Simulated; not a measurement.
Consider the formal exchange of groups at the Si–O bond: `OC[SiH](O)[SiH3]` + `C1CSC1` → `OC[SiH2][SiH3]` + `OC1CCS1`.

Isolated molecules relaxed with PBE0-D4/def2-TZVP; ΔE leaves out vibrations. CBS: MP2 limit from def2 TZ/QZ plus the TZ coupled-cluster correction, frozen cores. Functionals use def2-TZVPP. B3LYP here is the variant with VWN-RPA as its local correlation; programs differ in this. Each species was taken in one conformer, which may not be the lowest.

```tsv
level	ΔE (kJ/mol)	difference from CCSD(T)/CBS
PBE-D4	133.5	-16.1
r2SCAN-D4	143.5	-6.1
PBE0-D4	139.7	-9.9
B3LYP-D4	144.7	-4.9
ωB97X-V	143.1	-6.5
ωB97M-V	146.6	-3.0
B2PLYP	148.4	-1.2
PBE	133.1	-16.5
r2SCAN	143.3	-6.3
PBE0	139.3	-10.3
B3LYP	144.1	-5.5
HF/def2-TZVPP	153.0	3.4
MP2/def2-TZVPP	153.7	4.1
SCS-MP2/def2-TZVPP	151.8	2.2
CCSD/def2-TZVPP	148.8	-0.8
CCSD(T)/def2-TZVPP	146.5	-3.1
HF/def2-QZVPP	154.0	4.4
MP2/def2-QZVPP	155.8	6.2
SCS-MP2/def2-QZVPP	154.1	4.5
HF/CBS(def2)	154.1	4.5
MP2/CBS(def2)	156.8	7.2
CCSD/CBS(def2)	152.0	2.4
CCSD(T)/CBS	149.6	0
```

Largest T1 diagnostic among the species: 0.012.

From PBE to PBE0 (25 % exact exchange), in def2-TZVPP and without D4, ΔE moves by +6.1 kJ/mol.

CCSD(T)/CBS has its own doubt, a few kJ/mol and more with outer-core shells, so smaller differences from it don't rank the levels.

Wall times of runs on species here (10 to 13 atoms): PBE-D4/def2-TZVPP single point (4 runs), 1.9 to 3.8 s each; r2SCAN-D4/def2-TZVPP single point (4 runs), 3.6 to 6.5 s each; MP2/def2-QZVPP single point (4 runs), 15 to 39 s each; CCSD(T)/def2-TZVPP single point (4 runs), 20 s to 5.1 min each. They ran on 4 threads of Arm Neoverse V1. The hosts were shared, and the program was a development build.
